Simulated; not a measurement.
The numbers below are computed, except where a source is named.
Species: Zr4+. Configuration: [Ar] 3d9.5 4s2 4p6 5p0.5 (fractional occupations, a model configuration).

Code: a radial shooting solver on a logarithmic mesh with Libxc functionals. Model: Dirac Kohn-Sham, XLYP, spin-unpolarised, spherical densities, finite nucleus; open shells fill j = l - 1/2 first; Fermi nuclear charge, rms radius 4.2694 fm.

Energy parts (hartree):
total: -3593.43972
kinetic: 3714.13234
electron-nucleus: -8600.39365
Hartree: 1405.95848
exchange-correlation: -113.13689

Orbitals (lengths in bohr, moments of r in powers of bohr; r(90%) holds 90 % of the orbital's charge):
orbital  occ.  eigenvalue (hartree)  r(90%)   <1/r>
1s1/2       2             -657.1285  0.0664   41.26
2s1/2       2             -92.94674   0.251   9.342
2p1/2       2             -85.27827   0.227   9.317
2p3/2       4             -82.12092   0.233   8.914
3s1/2       2             -16.91853   0.675   3.176
3p1/2       2             -14.06720   0.685   3.074
3p3/2       4             -13.55784   0.700   2.977
3d3/2       4              -8.54134   0.714   2.781
3d5/2     5.5              -8.44739   0.719   2.756
4s1/2       2              -3.70857    1.69   1.168
4p1/2       2              -2.90042    1.86   1.061
4p3/2       4              -2.82471    1.90   1.036
4d3/2       0              -1.62063    2.49  0.7986
4d5/2       0              -1.61161    2.50  0.7935
5s1/2       0              -1.31002    3.75  0.4986
5p1/2     0.5              -1.08510    4.21  0.4464
5p3/2       0              -1.06905    4.27  0.4395
4f5/2       0              -0.71123    4.59  0.3981
4f7/2       0              -0.71110    4.59  0.3979
6p1/2       0              -0.57556    7.37  0.2568

The highest occupied level is 5p1/2 at -29.527 eV. The configuration is held as typed, so some empty levels lie below it. The electron density at the nucleus is 7.481e+04 e/bohr^3. The density falls to 0.001 e/bohr^3 at r = 3.59 bohr.

Timing: the calculation behind this needed 0.15 s of wall time on one thread (processor not recorded).
